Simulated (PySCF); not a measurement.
Isomers of C6H8O. The calculation used PySCF 2.14.0, PBE0-D3(BJ)/def2-SVP geometry optimisation, gas phase. One conformer each; no zero-point energy, no entropy. No frequencies were run at this level. Point groups hold within 0.08 Å.

Task: Rank from lowest to highest electronic energy at this level (kcal/mol).
A. `[CH3:1][O:2][C:3]1=[CH:4][CH2:5][CH:6]=[CH:7]1` with C1–O2–C3–C4 0°
B. `[CH3:1][CH2:2][c:3]1[cH:4][cH:5][o:6][cH:7]1` with C1–C2–C3–C4 -64° (3-ethylfuran)
C. `[CH2:1]=[CH:2][O:3][C:4](=[CH2:5])[CH:6]=[CH2:7]` with C1–C2–O3–C4 -149°, C2–O3–C4–C5 21°, O3–C4–C6–C7 2°
D. `[CH2:1]=[CH:2]/[CH:3]=[CH:4]/[C:5]([CH3:6])=[O:7]` with C1–C2–C3–C4 180°, C3–C4–C5–C6 180°

Result: B (0.0), D (14.7), A (17.1), C (39.9).

As drawn, the lowest has an aromatic ring, which the highest lacks; the highest has a C=C bond outside aromatic rings, which the lowest lacks. Neighbours under 2.5 kcal/mol apart (C=C/C=C/C(C)=O and COC1=CCC=C1) can change places with a better method, another conformer or zero-point energy.

```json
{"SMILES": "CCc1ccoc1", "E (Eh)": "-308.08328", "E rel (kcal/mol)": "0.0", "dipole (D)": "0.83", "point group": "C1", "A, B, C (MHz)": "6860, 1833, 1581"}
{"SMILES": "C=C/C=C/C(C)=O", "E (Eh)": "-308.05992", "E rel (kcal/mol)": "14.7", "dipole (D)": "2.84", "point group": "Cs", "A, B, C (MHz)": "8820, 1156, 1028"}
{"SMILES": "COC1=CCC=C1", "E (Eh)": "-308.05609", "E rel (kcal/mol)": "17.1", "dipole (D)": "1.12", "point group": "Cs", "A, B, C (MHz)": "6987, 1989, 1579"}
{"SMILES": "C=COC(=C)C=C", "E (Eh)": "-308.01962", "E rel (kcal/mol)": "39.9", "dipole (D)": "0.70", "point group": "C1", "A, B, C (MHz)": "4999, 1792, 1348"}
```

Time and hardware: 4 timed runs behind this (PBE0-D3(BJ)/def2-SVP geometry optimisation; inputs of 15 atoms) needed 34 to 70 s of wall time each, on one thread of Arm Neoverse V2 or Intel Xeon Platinum 8488C (where recorded). Some hosts were shared, so the times are rough.
